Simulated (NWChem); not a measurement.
```tsv
	SMILES	formula	geometry optimised at
A	[CH]Cl	CHCl, singlet	PBE-D3(BJ)/def2-SVP
B	O=C=N[SiH3]	CH3NOSi	PBE-D3(BJ)/def2-SVP
C	N[SiH2]Cl	SiNH4Cl	B3LYP/6-31G* (spherical d)
D	F[SiH2]S	SiH3SF	PBE0/def2-SVP
```

### Question
Rank by solvation free energy in water, lowest first, as NWChem gives it at B3LYP/def2-SVP with SMD on gas-phase geometries. Flexible species stand in one conformer each, which need not be the lowest.

### Answer
C (-1.6 kcal/mol), D (-0.7 kcal/mol), A (0.3 kcal/mol), B (3.4 kcal/mol)
